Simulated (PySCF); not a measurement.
Correlation energy of N⁺ (nitrogen, charge +1)

[He] 2s1 2p2 3d1, one real determinant (an excited configuration). Calculation: PySCF 2.14, in aug-cc-pVTZ with one added diffuse shell each of s, p, d, f type (6s5p4d3f, 62 functions); the non-relativistic Hamiltonian (point nucleus). Frozen: 1s2; 4 electrons correlated.

```json
{"level": "CCSD", "correlation energy (mhartree)": "-20.75"}
{"level": "(T)", "correlation energy (mhartree)": "-0.43"}
{"level": "CCSD(T)", "correlation energy (mhartree)": "-21.18"}
```

Diagnostics: T1 = 0.012, D1 = 0.0332, largest double amplitude 0.096.

The real determinant used has ⟨L²⟩ near 8 against 12 for a pure F term, so it mixes terms. The outer electron is Rydberg-like, and this basis confines it to a smaller radius and binds it less than a complete one would.

Cost of the coupled-cluster step: about 3 core-seconds, for 4 correlated electrons.

The reference is one real determinant that mixes LS terms of this configuration.
